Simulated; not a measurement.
Task: All-electron atom: At VI in [Xe] 4f14 5d10 6p(up 1, down 1) 6s(up 0, down 0) (spins set by hand, not the high-spin state). All-electron calculation, scalar-relativistic Kohn-Sham, PBE, spin-polarised, spherical densities, finite nucleus; Fermi nuclear charge, rms radius 5.5391 fm. Program: a radial shooting solver on a logarithmic mesh with Libxc functionals. Some entries of the table are withheld. Estimate them.

orbital  occ.  eigenvalue (hartree)  <1/r> (bohr^-1)  <r> (bohr)
1s          2             -3524.874            107.2     0.01529
2s          2             -640.8652            25.21     0.06431
2p          6             -545.6203            21.86     0.05883
3s          2             -158.0073            9.337      0.1659
3p          6             -130.9698            8.373      0.1685
3d         10             -104.5910            7.834      0.1528
4s          2             -38.86489            4.040         (1)
4p          6             -30.00494            3.613      0.3884
4d         10             -20.12053            3.256      0.4063
4f         14              -9.30765            2.884      0.4175
5s          2              -8.98830              (2)      0.7878
5p          6                   (3)            1.503      0.8916
5d         10              -3.55797            1.193       1.096
6s          0              -2.60710           0.7380       1.761
6p          2              -1.98252              (4)       2.079

Result: 
(1) 4s <r> (bohr): 0.3633
(2) 5s <1/r> (bohr^-1): 1.743
(3) 5p eigenvalue (hartree): -6.42658
(4) 6p <1/r> (bohr^-1): 0.6167

The calculation behind this needed 0.22 s (wall time) on one thread (processor not recorded).
